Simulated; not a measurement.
Results of a calculation; reference values are marked as such.
Species: Cd3+. Configuration: [Kr] 4d9 (the NIST ground configuration).

Level of theory: Dirac Kohn-Sham, BLYP, spin-unpolarised, spherical densities, finite nucleus; open shells fill j = l - 1/2 first; Fermi nuclear charge, rms radius 4.6087 fm (a radial shooting solver on a logarithmic mesh with Libxc functionals).

Energy parts (hartree):
total: -5594.14864
kinetic: 5866.25484
electron-nucleus: -13513.20893
Hartree: 2207.03487
exchange-correlation: -154.22942

Orbitals (lengths in bohr, moments of r in powers of bohr; <r^-3> diverges for s and p1/2; r(90%) holds 90 % of the orbital's charge):
\begin{tabular}{lrrrrrr}
orbital & occ. & eigenvalue (hartree) & <r^-3> & <1/r> & <r^2> & r(90%) \\ \hline
1s1/2 & 2 & -975.6448 & - & 50.64 & 0.001250 & 0.0546 \\
2s1/2 & 2 & -145.9376 & - & 11.69 & 0.02037 & 0.203 \\
2p1/2 & 2 & -135.9691 & - & 11.68 & 0.01519 & 0.182 \\
2p3/2 & 4 & -128.8925 & 3752 & 10.94 & 0.01651 & 0.189 \\
3s1/2 & 2 & -28.26534 & - & 4.104 & 0.1468 & 0.528 \\
3p1/2 & 2 & -24.26968 & - & 4.011 & 0.1420 & 0.527 \\
3p3/2 & 4 & -23.00597 & 681.9 & 3.831 & 0.1509 & 0.542 \\
3d3/2 & 4 & -15.92968 & 105.6 & 3.671 & 0.1318 & 0.526 \\
3d5/2 & 6 & -15.67282 & 99.14 & 3.625 & 0.1344 & 0.531 \\
4s1/2 & 2 & -5.18802 & - & 1.589 & 0.8676 & 1.27 \\
4p1/2 & 2 & -3.90009 & - & 1.471 & 0.9930 & 1.37 \\
4p3/2 & 4 & -3.68189 & 117.7 & 1.414 & 1.057 & 1.42 \\
4d3/2 & 4 & -1.69509 & 12.00 & 1.118 & 1.685 & 1.86 \\
4d5/2 & 5 & -1.66664 & 11.15 & 1.104 & 1.725 & 1.88 \\
\end{tabular}

The highest occupied level is 4d5/2 at -45.352 eV. For comparison, the ionisation energy in NIST's Atomic Spectra Database is 51 eV (theoretical). In exact Kohn-Sham theory the highest level is minus the ionisation energy, but local and semilocal functionals leave it too shallow, through self-interaction and a potential that decays too fast; potentials with the right tail come closer. Summed over all electrons, <r^2> = 25.97 bohr^2, which gives a Langevin (diamagnetic) susceptibility term of -20.6 x 10^-6 cm^3/mol. The density falls to 0.001 e/bohr^3 at r = 3.04 bohr.

Beside tabulated values, note that spin-unpolarised runs miss the spin-polarisation part of the exchange energy of open shells.

The run behind this needed 0.13 s of wall time on one thread (processor not recorded).
